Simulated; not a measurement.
The numbers below are computed, except where a source is named.
Rf XII, 93 electrons, occupied as [Rn] 5f7.

Code: a radial shooting solver on a logarithmic mesh with Libxc functionals. Model: non-relativistic Kohn-Sham, PBE, spin-polarised, spherical densities, point nucleus; open shells are filled with parallel spins first (spin-orbit coupling, left out, can overturn this in heavy ions); relativity is left out, which matters for an element this heavy.

Energy parts (hartree):
| part | energy |
|---|---|
| total | -34302.3873 |
| kinetic | 34296.7420 |
| electron-nucleus | -80669.8775 |
| Hartree | 12594.8081 |
| exchange-correlation | -524.0599 |

Orbitals (lengths in bohr, moments of r in powers of bohr; <r^-3> diverges for s and p1/2):
| orbital | occ. | eigenvalue (hartree) | <r> | <r^-3> |
|---|---|---|---|---|
| 1s up | 1 | -4770.125 | 0.01453 | - |
| 1s down | 1 | -4770.125 | 0.01453 | - |
| 2s up | 1 | -854.6898 | 0.06053 | - |
| 2s down | 1 | -854.6821 | 0.06053 | - |
| 2p up | 3 | -830.5563 | 0.05097 | 41260 |
| 2p down | 3 | -830.5519 | 0.05096 | 41260 |
| 3s up | 1 | -230.1323 | 0.1493 | - |
| 3s down | 1 | -230.0491 | 0.1493 | - |
| 3p up | 3 | -218.0077 | 0.1411 | 9592 |
| 3p down | 3 | -217.9308 | 0.1411 | 9595 |
| 3d up | 5 | -195.3452 | 0.1217 | 1769 |
| 3d down | 5 | -195.2877 | 0.1216 | 1770 |
| 4s up | 1 | -67.55903 | 0.3115 | - |
| 4s down | 1 | -67.52697 | 0.3114 | - |
| 4p up | 3 | -61.71697 | 0.3090 | 2636 |
| 4p down | 3 | -61.68305 | 0.3089 | 2637 |
| 4d up | 5 | -50.76318 | 0.3012 | 454.5 |
| 4d down | 5 | -50.72336 | 0.3010 | 454.5 |
| 4f up | 7 | -35.42047 | 0.2807 | 125.3 |
| 4f down | 7 | -35.35792 | 0.2806 | 125.3 |
| 5s up | 1 | -21.04026 | 0.6144 | - |
| 5s down | 1 | -20.80591 | 0.6137 | - |
| 5p up | 3 | -18.56118 | 0.6309 | 722.1 |
| 5p down | 3 | -18.32415 | 0.6303 | 725.4 |
| 5d up | 5 | -14.08984 | 0.6703 | 111.1 |
| 5d down | 5 | -13.85027 | 0.6703 | 111.4 |
| 5f up | 7 | -8.46692 | 0.7687 | 23.09 |
| 5f down | 0 | -8.23711 | 0.7733 | 22.95 |
| 6s up | 1 | -7.97745 | 1.200 | - |
| 6s down | 1 | -7.87552 | 1.211 | - |
| 6p up | 3 | -7.06219 | 1.267 | 184.7 |
| 6p down | 3 | -6.97639 | 1.280 | 178.2 |

The highest occupied level is 6p down at -189.84 eV. The configuration is held as typed, so some empty levels lie below it. Spin moment in Bohr magnetons: 7.

The calculation behind this needed 0.31 s on one thread (processor not recorded).
